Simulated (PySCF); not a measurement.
Job file and geometry (Å, from GFN2-xTB) of an NMR shielding run on SMILES [H]/N=C\[C@H]1C[SiH2]C/C1=C/Br, C6H10BrNSi, GIAO PBE0/pcSseg-1 NMR shielding, non-relativistic, gas phase in PySCF 2.14.0, density-fitted response routines; density fitting, a coarse starting grid and PySCF grid level 2 are the driver's defaults:

```
$ OMP_NUM_THREADS=1 python probes_run.py task.json out

{"job": {"kind": "nmr", "xc": "PBE0", "basis": "pcSseg-1"}, "charge": 0, "multiplicity": 1}
N      2.220143    -0.569431     1.196473
C      1.755505    -0.663182     0.039066
C      0.709047     0.191610    -0.642590
C     -0.190837    -0.658043    -1.552163
Si    -1.522712    -1.369216    -0.387898
C     -1.171025    -0.077422     0.978993
C     -0.173646     0.863191     0.369210
C     -0.123323     2.142795     0.706691
Br     1.101871     3.400337    -0.032278
H      1.835320     0.187110     1.763070
H      2.167799    -1.455955    -0.580551
H      1.262558     0.932206    -1.234044
H     -0.644447    -0.016238    -2.309124
H      0.395600    -1.406127    -2.082918
H     -1.216107    -2.725438     0.065919
H     -2.876171    -1.253378    -0.928063
H     -2.042578     0.460509     1.346956
H     -0.714293    -0.565403     1.842993
H     -0.782510     2.591325     1.432795
```

Problem. What does the program print?

Solution. 
```
coarse grid: 74664 points
cycle   1  E = -3151.8673244698  dE = -2.181e-02  |g| = 8.298e-01  |ddm| = 4.214e+00
cycle   2  E = -3151.8219424841  dE =  4.538e-02  |g| = 7.548e-01  |ddm| = 1.111e+00
cycle   3  E = -3151.9144545182  dE = -9.251e-02  |g| = 2.917e-01  |ddm| = 8.622e-01
cycle   4  E = -3151.9327216897  dE = -1.827e-02  |g| = 6.704e-02  |ddm| = 2.626e-01
cycle   5  E = -3151.9335699829  dE = -8.483e-04  |g| = 1.666e-02  |ddm| = 7.185e-02
cycle   6  E = -3151.9336348119  dE = -6.483e-05  |g| = 6.388e-03  |ddm| = 2.678e-02
cycle   7  E = -3151.9336437877  dE = -8.976e-06  |g| = 1.993e-03  |ddm| = 7.883e-03
final grid: 156960 points
cycle   8  E = -3151.9336036803  dE =  1.929e-06  |g| = 3.490e-03  |ddm| = 5.362e-03
cycle   9  E = -3151.9335959365  dE =  7.744e-06  |g| = 6.610e-03  |ddm| = 8.585e-03
cycle  10  E = -3151.9336066043  dE = -1.067e-05  |g| = 4.393e-04  |ddm| = 5.895e-03
cycle  11  E = -3151.9336066507  dE = -4.640e-08  |g| = 6.362e-05  |ddm| = 5.035e-04
cycle  12  E = -3151.9336066514  dE = -7.544e-10  |g| = 1.918e-05  |ddm| = 6.544e-05
converged SCF energy = -3151.9336066514

GIAO shielding tensors (ppm)
atom      isotropic    diamagn.    paramagn.     s11        s22        s33       span
  0 N      -92.212     325.033    -417.246   -427.412   -102.537    253.312    680.724
  1 C       10.201     252.469    -242.268   -102.232     24.717    108.119    210.351
  2 C      131.397     248.757    -117.359    119.252    124.613    150.327     31.074
  3 C      173.337     252.616     -79.280    153.852    170.288    195.869     42.017
  4 Si     381.571     879.125    -497.555    331.570    386.907    426.236     94.666
  5 C      170.992     249.654     -78.662    151.440    162.001    199.536     48.096
  6 C       31.336     263.259    -231.923    -78.090     43.458    128.639    206.729
  7 C       61.354     247.969    -186.615    -30.210     98.568    115.703    145.913
  8 Br    2128.018    3123.884    -995.866   1578.701   1964.165   2841.189   1262.488
  9 H       20.593      35.496     -14.903      8.479     24.196     29.104     20.626
 10 H       24.068      30.131      -6.063     21.609     21.880     28.716      7.106
 11 H       27.634      32.134      -4.500     21.992     27.121     33.789     11.797
 12 H       30.489      31.006      -0.518     25.600     28.300     37.565     11.965
 13 H       30.459      31.087      -0.628     25.916     27.571     37.890     11.974
 14 H       27.431      28.452      -1.021     24.216     24.695     33.381      9.164
 15 H       27.439      28.455      -1.016     23.895     24.799     33.623      9.728
 16 H       30.041      30.940      -0.899     25.004     29.121     35.997     10.993
 17 H       29.963      30.614      -0.651     25.407     28.028     36.455     11.047
 18 H       25.349      31.093      -5.743     19.251     27.401     29.396     10.145
```

Relativistic effects, spin–orbit coupling among them, are left out; they matter for Br and for the light atoms bonded to it.

Size and cost of the density-fitted run: 234 basis functions, 2.2 min wall time on 1 thread of an Arm Neoverse N1, shared host; peak memory 1.1 GiB.
